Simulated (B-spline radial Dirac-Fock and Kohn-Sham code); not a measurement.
# What relativity does to the binding energies of U

System: atomic uranium in the configuration [Rn] 5f3 6d1 7s2.

Both columns are ΔSCF binding energies of the configuration average from a B-spline atomic structure program: non-relativistic Hartree-Fock with a point nucleus, and Dirac-Fock with a finite nucleus and the Coulomb interaction alone, averaged over the two j levels with weights 2j+1.

```tsv
shell	Hartree-Fock (eV)	Dirac-Fock (eV)	shift (eV)	shift (%)
1s	101051.2	116333.8	+15282.62	+15.12
2s	17657.8	21871.8	+4213.91	+23.86
2p	17057.1	18505.8	+1448.68	+8.49
3s	4503.1	5584.8	+1081.69	+24.02
3p	4210.1	4623.3	+413.21	+9.81
3d	3668.6	3636.6	-31.97	-0.87
4s	1168.8	1460.1	+291.25	+24.92
4p	1032.6	1137.3	+104.72	+10.14
4d	780.5	766.4	-14.03	-1.80
4f	429.9	390.4	-39.48	-9.18
5s	267.0	334.6	+67.60	+25.32
5p	212.1	231.3	+19.25	+9.07
5d	115.1	107.2	-7.83	-6.80
5f	13.60	5.77	-7.83	-57.54
6s	43.77	55.50	+11.73	+26.79
6p	26.38	27.97	+1.59	+6.04
6d	6.39	4.49	-1.90	-29.67
7s	4.37	5.25	+0.89	+20.30
```

Relativity binds 1s, 2s, 2p, 3s, 3p, 4s, 4p, 5s, 5p, 6s, 6p, 7s more strongly, among those listed most of all 6s in relative terms, and 3d, 4d, 4f, 5d, 5f, 6d more weakly, because the contracted s and p shells screen the nucleus better.

Values without a named source are computed, but for edge energies of neutral atoms, which are taken from tables.
